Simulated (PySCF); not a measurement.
An unknown gives this computed stick spectrum. Computed with TDDFT CAM-B3LYP/def2-SVPD, vertical, gas phase, core orbitals frozen in the response (PySCF 2.14.0, density-fitted response routines). Geometries: PBE0-D3(BJ)/def2-SVP, one conformer each.

```tsv
state	E (eV)	f	main configurations (H = HOMO, L = LUMO)
S1	6.32	0.0000	H→L (96%)
S2	8.03	0.0052	H-2→L (58%), H-1→L (16%), H-5→L (11%)
S3	8.19	0.171	H-1→L (75%), H-2→L (13%)
S4	8.61	0.046	H→L+1 (85%), H→L+2 (8%)
S5	9.06	0.041	H-1→L+1 (75%), H-1→L+2 (14%)
S6	9.20	0.016	H-2→L+1 (32%), H-3→L (22%), H-2→L+2 (13%)
```

Task: Which structure fits?
A. `COB(OC)OC`
B. `FC[Si@@H]1CCCO1`
C. `C=COC(C)=O`
D. `BO[C@H](C)CF`

Result: D. Its S1 lies at 6.32 eV; the nearest of the others has S1 at 5.85 eV. S1 is HOMO→LUMO (96%). Löwdin shares by element: HOMO hydrogen 32% or more, oxygen 32%, boron 29%; LUMO boron 45%, oxygen 25%, hydrogen 24% or more. At the same level the other candidates give, for their lowest levels:
- `FC[Si@@H]1CCCO1`: 6.97 eV (f 0.004); 7.59 eV (f 0.005); 7.84 eV (f 0.023); 7.99 eV (f 0.081); 8.23 eV (f 0.015); T1 6.58 eV; HOMO -9.26, LUMO 1.15 eV
- `C=COC(C)=O`: 5.85 eV (f 0.001); 6.53 eV (f 0.434); 7.16 eV (f 0.047); 7.71 eV (f 0.095); 7.88 eV (f 0.003); T1 4.17 eV; HOMO -8.75, LUMO 0.59 eV
- `COB(OC)OC`: 7.64 eV (f 0.000 summed over 2 states); 8.53 eV (f 0.057); 8.60 eV (f 0.003); 8.61 eV (f 0.004); 8.81 eV (f 0.001 summed over 2 states); T1 7.51 eV; HOMO -9.66, LUMO 0.94 eV

Conformer computed: `[BH2:1][O:2][C@H:3]([CH3:4])[CH2:5][F:6]`: B1–O2–C3–C4 -115°, O2–C3–C5–F6 -179°.
Triplets come from the Tamm–Dancoff approximation.

Cost: 4 timed runs behind this (TDDFT CAM-B3LYP/def2-SVPD; inputs of 12 to 16 atoms) needed 64 s to 6.3 min of wall time each, on one thread of AMD EPYC 7R43 (where recorded). Some hosts were shared with other jobs, which can slow a run.
